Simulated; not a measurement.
Values are calculated unless marked as measured or tabulated.
The selenium ion Se+, 33 electrons, occupied as [Ar] 3d10 4s2 4p3.

Code: a radial shooting solver on a logarithmic mesh with Libxc functionals. Model: Dirac Kohn-Sham, PBE, spin-unpolarised, spherical densities, point nucleus; open shells are shared between the two j in proportion to 2j + 1; speed of light set to 171.295 atomic units (1.25 times the physical value, a model run).

Energy parts (hartree):
| part | energy |
|---|---|
| total | -2419.08384 |
| kinetic | 2455.02288 |
| electron-nucleus | -5808.00192 |
| Hartree | 1021.06476 |
| exchange-correlation | -87.16955 |

Orbitals (lengths in bohr, moments of r in powers of bohr):
| orbital | occ. | eigenvalue (hartree) | <r^4> | small-component weight |
|---|---|---|---|---|
| 1s1/2 | 2 | -457.0980 | 0.00001801 | 9.66e-03 |
| 2s1/2 | 2 | -58.82022 | 0.003641 | 1.89e-03 |
| 2p1/2 | 2 | -52.82528 | 0.002528 | 1.89e-03 |
| 2p3/2 | 4 | -51.85586 | 0.002649 | 1.86e-03 |
| 3s1/2 | 2 | -8.13068 | 0.2361 | 4.47e-04 |
| 3p1/2 | 2 | -6.07648 | 0.2785 | 4.14e-04 |
| 3p3/2 | 4 | -5.94048 | 0.2913 | 4.07e-04 |
| 3d3/2 | 4 | -2.36729 | 0.5427 | 3.29e-04 |
| 3d5/2 | 6 | -2.34616 | 0.5524 | 3.27e-04 |
| 4s1/2 | 2 | -0.97837 | 19.71 | 6.43e-05 |
| 4p1/2 | 1 | -0.57328 | 44.76 | 4.50e-05 |
| 4p3/2 | 2 | -0.56301 | 46.77 | 4.41e-05 |

The highest occupied level is 4p3/2 at -15.320 eV. The density falls to 0.001 e/bohr^3 at r = 3.91 bohr.

Run time: the calculation behind this took 0.12 s (wall time) on one thread (processor not recorded).
